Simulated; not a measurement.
Gas-phase electronic energies from the program, PBE0-D4/def2-TZVP geometries. CCSD(T)/CBS is the MP2 limit (def2-TZVPP, def2-QZVPP) plus CCSD(T) − MP2 in def2-TZVPP, frozen cores. This one scheme is used for every species. DFT in def2-TZVPP. B3LYP here is the variant with VWN-RPA as its local correlation; programs differ in this. One conformer a species, not always the lowest.

Consider the substitution at a C–C bond: `CC(C)(C)N` + `CS[Si]S` → `CS[Si]SC` + `CC(C)N`.

```json
{"level": "ωB97M-V", "ΔE (eV)": "0.51"}
{"level": "r2SCAN", "ΔE (eV)": "0.47"}
{"level": "B3LYP", "ΔE (eV)": "0.43"}
{"level": "MP2/def2-TZVPP", "ΔE (eV)": "0.53"}
{"level": "SCS-MP2/def2-TZVPP", "ΔE (eV)": "0.52"}
{"level": "CCSD/def2-TZVPP", "ΔE (eV)": "0.54"}
{"level": "MP2/def2-QZVPP", "ΔE (eV)": "0.52"}
{"level": "SCS-MP2/def2-QZVPP", "ΔE (eV)": "0.50"}
```

Question: What does CCSD(T)/CBS give? (Best estimate.)

Answer: Computed: +0.50 eV. The listed levels differ from it by 0.01, -0.03, -0.07, 0.03, 0.02, 0.04, 0.02, 0.00 eV.

Largest T1 diagnostic among the species: 0.015.

From PBE to PBE0 (25 % exact exchange), in def2-TZVPP and without D4, ΔE moves by +0.06 eV.

CCSD(T)/CBS has its own doubt, a few kJ/mol and more with outer-core shells, so smaller differences from it don't rank the levels.

Wall-clock times of runs on species here (8 to 16 atoms): PBE0-D4/def2-TZVPP single point (4 runs), 2.2 to 6.5 s each on 2 to 4 threads; PBE0-D4/def2-TZVP vibrational analysis (2 runs), 1.7 to 5.1 min each on 4 threads. They ran on AMD EPYC 7R13 or Arm Neoverse V2 (where recorded). Some hosts were shared with other jobs. The program was a development build.
